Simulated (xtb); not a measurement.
xtb input (GFN2-xTB):

```bash
xtb mol.xyz --gfn 2 --sp --chrg -1 --uhf 1
```
mol.xyz:
```
4

O     -0.72576827    -1.24571506    -0.07855872
S     -0.02068496     0.02563040     0.22553294
O     -0.67627828     1.22533825    -0.35483931
O      1.44341647    -0.03088397    -0.01766786
```

Output:

```
-----------------------------------------------------------
     |                   =====================                   |
     |                           x T B                           |
     |                   =====================                   |
     |                         S. Grimme                         |
     |          Mulliken Center for Theoretical Chemistry        |
     |                    University of Bonn                     |
      -----------------------------------------------------------

   xtb is free software: you can redistribute it and/or modify it under
   the terms of the GNU Lesser General Public License as published by
   the Free Software Foundation, either version 3 of the License, or
   (at your option) any later version.

   xtb is distributed in the hope that it will be useful,
   but WITHOUT ANY WARRANTY; without even the implied warranty of
   MERCHANTABILITY or FITNESS FOR A PARTICULAR PURPOSE.  See the
   GNU Lesser General Public License for more details.

   Cite this work as:
   * C. Bannwarth, E. Caldeweyher, S. Ehlert, A. Hansen, P. Pracht,
     J. Seibert, S. Spicher, S. Grimme, WIREs Comput. Mol. Sci., 2020, 11,
     e01493. DOI: 10.1002/wcms.1493

   for GFN2-xTB:
   * C. Bannwarth, S. Ehlert and S. Grimme., J. Chem. Theory Comput., 2019,
     15, 1652-1671. DOI: 10.1021/acs.jctc.8b01176
   for GFN1-xTB:
   * S. Grimme, C. Bannwarth, P. Shushkov, J. Chem. Theory Comput., 2017,
     13, 1989-2009. DOI: 10.1021/acs.jctc.7b00118
   for GFN0-xTB:
   * P. Pracht, E. Caldeweyher, S. Ehlert, S. Grimme, ChemRxiv, 2019, preprint.
     DOI: 10.26434/chemrxiv.8326202.v1
   for GFN-FF:
   * S. Spicher and S. Grimme, Angew. Chem. Int. Ed., 2020, 59, 15665-15673.
     DOI: 10.1002/anie.202004239

   for ALPB and GBSA implicit solvation:
   * S. Ehlert, M. Stahn, S. Spicher, S. Grimme, J. Chem. Theory Comput.,
     2021, 17, 4250-4261. DOI: 10.1021/acs.jctc.1c00471

   for ddCOSMO and CPCM-X implicit solvation:
   * M. Stahn, S. Ehlert, S. Grimme, J. Phys. Chem. A,
     2023, XX, XXXX-XXXX. DOI: 10.1021/acs.jpca.3c04382

   for DFT-D4:
   * E. Caldeweyher, C. Bannwarth and S. Grimme, J. Chem. Phys., 2017,
     147, 034112. DOI: 10.1063/1.4993215
   * E. Caldeweyher, S. Ehlert, A. Hansen, H. Neugebauer, S. Spicher,
     C. Bannwarth and S. Grimme, J. Chem. Phys., 2019, 150, 154122.
     DOI: 10.1063/1.5090222
   * E. Caldeweyher, J.-M. Mewes, S. Ehlert and S. Grimme, Phys. Chem. Chem. Phys.
     2020, 22, 8499-8512. DOI: 10.1039/D0CP00502A

   for sTDA-xTB:
   * S. Grimme and C. Bannwarth, J. Chem. Phys., 2016, 145, 054103.
     DOI: 10.1063/1.4959605

   in the mass-spec context:
   * V. Asgeirsson, C. Bauer and S. Grimme, Chem. Sci., 2017, 8, 4879.
[...]
        18                          0.3822785              10.4023
       ...                                ...                  ...
        21                          1.2373078              33.6689
      -------------------------------------------------------------
                  HL-Gap            0.2616879 Eh            7.1209 eV
             Fermi-level           -0.0959407 Eh           -2.6107 eV

 SCC (total)                   0 d,  0 h,  0 min,  0.002 sec
 SCC setup                      ...        0 min,  0.000 sec (  3.043%)
 Dispersion                     ...        0 min,  0.000 sec (  0.926%)
 classical contributions        ...        0 min,  0.000 sec (  0.563%)
 integral evaluation            ...        0 min,  0.000 sec ( 19.021%)
 iterations                     ...        0 min,  0.001 sec ( 47.622%)
 molecular gradient             ...        0 min,  0.001 sec ( 25.443%)
 printout                       ...        0 min,  0.000 sec (  3.063%)

         :::::::::::::::::::::::::::::::::::::::::::::::::::::
         ::                     SUMMARY                     ::
         :::::::::::::::::::::::::::::::::::::::::::::::::::::
         :: total energy             -15.645014091508 Eh    ::
         :: gradient norm              0.017926408614 Eh/a0 ::
         :: HOMO-LUMO gap              7.120889979308 eV    ::
         ::.................................................::
         :: SCC energy               -15.690217533391 Eh    ::
         :: -> isotropic ES            0.213618276019 Eh    ::
         :: -> anisotropic ES         -0.006113257889 Eh    ::
         :: -> anisotropic XC         -0.005123888084 Eh    ::
         :: -> dispersion             -0.002489959004 Eh    ::
         :: repulsion energy           0.045203441883 Eh    ::
         :: add. restraining           0.000000000000 Eh    ::
         :: total charge              -1.000000000000 e     ::
         :::::::::::::::::::::::::::::::::::::::::::::::::::::

           -------------------------------------------------
          |                Property Printout                |
           -------------------------------------------------

    * Orbital Energies and Occupations

         #    Occupation            Energy/Eh            Energy/eV
      -------------------------------------------------------------
         1        2.0000           -0.5561972             -15.1349
         2        2.0000           -0.4606953             -12.5362
         3        2.0000           -0.4606953             -12.5362
         4        2.0000           -0.4122121             -11.2169
         5        2.0000           -0.3210149              -8.7353
         6        2.0000           -0.3210149              -8.7353
         7        2.0000           -0.3118520              -8.4859
         8        2.0000           -0.2471937              -6.7265
         9        2.0000           -0.2471937              -6.7265
        10        2.0000           -0.2284577              -6.2167
        11        2.0000           -0.2284577              -6.2167
        12        2.0000           -0.2163420              -5.8870
        13        1.0000           -0.1430363              -3.8922 (HOMO)
        14                          0.1186516               3.2287 (LUMO)
Note: The following floating-point exceptions are signalling: IEEE_DENORMAL
normal termination of xtb
        15                          0.1610328               4.3819
        16                          0.1610328               4.3819
        17                          0.3822785              10.4023
        18                          0.3822785              10.4023
        19                          0.5454892              14.8435
        20                          1.2373078              33.6689
        21                          1.2373078              33.6689
      -------------------------------------------------------------
                  HL-Gap            0.2616879 Eh            7.1209 eV
             Fermi-level           -0.0959407 Eh           -2.6107 eV

     #   Z          covCN         q      C6AA      α(0)
     1   8 O        0.859    -0.613    26.437     6.894
     2  16 S        2.578     0.839   111.409    17.765
     3   8 O        0.859    -0.613    26.437     6.894
     4   8 O        0.859    -0.613    26.437     6.894

 Mol. C6AA /au·bohr⁶  :        665.822671
 Mol. C8AA /au·bohr⁸  :      20210.828597
 Mol. α(0) /au        :         38.445892

Wiberg/Mayer (AO) data.
largest (>0.10) Wiberg bond orders for each atom

 ---------------------------------------------------------------------------
     #   Z sym  total        # sym  WBO       # sym  WBO       # sym  WBO
 ---------------------------------------------------------------------------
     1   8 O    1.852 --     2 S    1.565     4 O    0.143     3 O    0.143
     2  16 S    4.695 --     3 O    1.565     1 O    1.565     4 O    1.565
     3   8 O    1.852 --     2 S    1.565     4 O    0.143     1 O    0.143
     4   8 O    1.852 --     2 S    1.565     1 O    0.143     3 O    0.143
 ---------------------------------------------------------------------------

Topologies differ in total number of bonds
Writing topology from bond orders to xtbtopo.mol

molecular dipole:
                 x           y           z       tot (Debye)
 q only:       -0.081       0.100       0.880
   full:       -0.057       0.071       0.622       1.599
molecular quadrupole (traceless):
                xx          xy          yy          xz          yz          zz
 q only:       -3.303      -0.104      -3.258      -0.912       1.130       6.561
  q+dip:       -3.822      -0.120      -3.770      -1.056       1.308       7.591
   full:       -3.861      -0.121      -3.808      -1.066       1.321       7.669

           -------------------------------------------------
          | TOTAL ENERGY              -15.645014091508 Eh   |
          | GRADIENT NORM               0.017926408614 Eh/α |
          | HOMO-LUMO GAP               7.120889979308 eV   |
           -------------------------------------------------

------------------------------------------------------------------------
------------------------------------------------------------------------
 total:
 SCF:
```
